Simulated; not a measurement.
Input for the program:
Input:
```yaml
crystal:
  periodic: [false, false, false]
  atoms:
    - {symbol: P, position_ang: [0.00000000, 0.00000000, 0.00000000]}
basis:
  gaussian:
    orbitals: pcseg-1.json
total_charge: -1
magnetization: {spin_polarized: true, initial_magnetization: 2}
correlation: {method: ccsd_t, diis_vectors: 4}
```
The basis file holds pcseg-1 in the JSON format of the Basis Set Exchange.

Question: Give the MP2 correlation energy at the level CCSD(T)/pcseg-1.

Answer: -0.0696 Eh

Question: Estimate the T1 diagnostic that CCSD(T)/pcseg-1 returns for this input.

Answer: 0.008

Question: Estimate the total energy that CCSD(T)/pcseg-1 returns for this input.

Answer: -340.7450 Eh

Question: What is the computed SCF-reference <S^2> (CCSD(T)/pcseg-1)?

Answer: 2.005

A gas-phase anion may not be bound at this level; its values then depend on the basis.
